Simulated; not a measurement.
Consider the formal exchange of groups at a B–O bond: `B[O][Al]([OH])[F]` + `BC(C)C` → `BCC(B)C` + `[OH][Al]([OH])[F]`.

Calculated with an electronic-structure code (gas phase, PBE0-D4/def2-TZVP geometries, no zero-point term in ΔE). CCSD(T)/CBS adds triple-zeta CCSD(T) − MP2 to the extrapolated MP2 energy (def2 sets, frozen cores). DFT in def2-TZVPP. B3LYP here is the variant with VWN-RPA as its local correlation; programs differ in this. One conformer a species, not always the lowest.

```
             level  ΔE (kJ/mol)
            PBE-D4         94.7
          B3LYP-D4        134.9
               PBE         99.1
            r2SCAN        109.9
SCS-MP2/def2-TZVPP        126.6
CCSD(T)/def2-TZVPP        119.4
      HF/CBS(def2)        194.3
    CCSD/CBS(def2)        127.9
```

(1) What does CCSD(T)/CBS give? (Best estimate.)

Largest T1 diagnostic among the species: 0.013.

Answers

(1) The calculation gave: +116.5 kJ/mol. The listed levels differ from it by -21.8, 18.4, -17.4, -6.6, 10.1, 2.9, 77.8, 11.4 kJ/mol.

From PBE to PBE0 (25 % exact exchange), in def2-TZVPP and without D4, ΔE moves by +8.2 kJ/mol. In def2-TZVPP, CCSD(T) changes the Hartree–Fock value by −74.5 kJ/mol (the triples alone add −11.5 kJ/mol) and MP2 changes it by −87.8 kJ/mol. The D4 term adds −7.1 kJ/mol with B3LYP and −3.6 kJ/mol with PBE0; it sums over pairs of atoms, weighted by their polarisabilities, and B3LYP, whose exchange is more repulsive, gets the larger term.

CCSD(T)/CBS has its own doubt, a few kJ/mol and more with outer-core shells, so smaller differences from it don't rank the levels.

Wall times of runs on species here (6 to 15 atoms): PBE-D4/def2-TZVPP single point (4 runs), 2.2 to 5.5 s each; B3LYP-D4/def2-TZVPP single point (4 runs), 3.9 to 9 s each; PBE0-D4/def2-TZVP relaxation (4 runs), 20 to 41 s each; CCSD(T)/def2-TZVPP single point (4 runs), 27 s to 6.8 min each. They ran on 2 to 4 threads of Arm Neoverse V1 or Intel Xeon Platinum 8488C (where recorded). Some hosts were shared, and the program was a development build.
